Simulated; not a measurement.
All-electron atom: Rf3+ in [Rn] 5f14 7s1.

All-electron calculation, scalar-relativistic Kohn-Sham, PBE, spin-polarised, spherical densities, finite nucleus; open shells are filled with parallel spins first (spin-orbit coupling, left out, can overturn this in heavy ions); Fermi nuclear charge, rms radius 5.95 fm (estimated from 0.836 A^(1/3) + 0.57 fm). Program: a radial shooting solver on a logarithmic mesh with Libxc functionals.

Energy parts (hartree):
| part | energy |
|---|---|
| total | -38459.3025 |
| kinetic | 48101.0110 |
| electron-nucleus | -99894.0369 |
| Hartree | 13925.5052 |
| exchange-correlation | -591.7818 |

Orbitals (lengths in bohr, moments of r in powers of bohr; <r^-3> diverges for s and p1/2):
1s up: occ. 1; eigenvalue (hartree) -5794.408
1s down: occ. 1; eigenvalue (hartree) -5794.408
2s up: occ. 1; eigenvalue (hartree) -1139.512
2s down: occ. 1; eigenvalue (hartree) -1139.512
2p up: occ. 3; eigenvalue (hartree) -898.1764; <r^-3> 81660
2p down: occ. 3; eigenvalue (hartree) -898.1761; <r^-3> 81660
3s up: occ. 1; eigenvalue (hartree) -299.3820
3s down: occ. 1; eigenvalue (hartree) -299.3818
3p up: occ. 3; eigenvalue (hartree) -234.1598; <r^-3> 20810
3p down: occ. 3; eigenvalue (hartree) -234.1596; <r^-3> 20810
3d up: occ. 5; eigenvalue (hartree) -188.0780; <r^-3> 2028
3d down: occ. 5; eigenvalue (hartree) -188.0778; <r^-3> 2028
4s up: occ. 1; eigenvalue (hartree) -82.34247
4s down: occ. 1; eigenvalue (hartree) -82.34208
4p up: occ. 3; eigenvalue (hartree) -61.15648; <r^-3> 5831
4p down: occ. 3; eigenvalue (hartree) -61.15602; <r^-3> 5831
4d up: occ. 5; eigenvalue (hartree) -43.59071; <r^-3> 529.8
4d down: occ. 5; eigenvalue (hartree) -43.59020; <r^-3> 529.8
4f up: occ. 7; eigenvalue (hartree) -26.29346; <r^-3> 123.3
4f down: occ. 7; eigenvalue (hartree) -26.29302; <r^-3> 123.3
5s up: occ. 1; eigenvalue (hartree) -20.28887
5s down: occ. 1; eigenvalue (hartree) -20.28839
5p up: occ. 3; eigenvalue (hartree) -13.41200; <r^-3> 1556
5p down: occ. 3; eigenvalue (hartree) -13.41149; <r^-3> 1556
5d up: occ. 5; eigenvalue (hartree) -7.27693; <r^-3> 120.3
5d down: occ. 5; eigenvalue (hartree) -7.27603; <r^-3> 120.3
6s up: occ. 1; eigenvalue (hartree) -3.88388
6s down: occ. 1; eigenvalue (hartree) -3.88039
6p up: occ. 3; eigenvalue (hartree) -2.26013; <r^-3> 247.1
6p down: occ. 3; eigenvalue (hartree) -2.25089; <r^-3> 249.5
5f up: occ. 7; eigenvalue (hartree) -1.68980; <r^-3> 16.43
5f down: occ. 7; eigenvalue (hartree) -1.68705; <r^-3> 16.48
7s up: occ. 1; eigenvalue (hartree) -1.04460
7s down: occ. 0; eigenvalue (hartree) -1.00662

The highest occupied level is 7s up at -28.425 eV. The spin density at the nucleus is 829.7 e/bohr^3 (1s 2.6, 2s 0.7, 3s 0.4, 4s -0.2, 5s 0.8, 6s -8.6, 7s 833.9). For comparison, the ionisation energy in NIST's Atomic Spectra Database is 31.87 eV (theoretical). In exact Kohn-Sham theory the highest level is minus the ionisation energy, but local and semilocal functionals leave it too shallow, through self-interaction and a potential that decays too fast; potentials with the right tail come closer. Spin moment in Bohr magnetons: 1. Summed over all electrons, <r^2> = 51.19 bohr^2, which gives a Langevin (diamagnetic) susceptibility term of -40.5 x 10^-6 cm^3/mol. The electron density at the nucleus is 1.951e+07 e/bohr^3 (large components only). The density falls to 0.001 e/bohr^3 at r = 3.80 bohr.

The run behind this needed 0.35 s of wall time on one thread (processor not recorded).
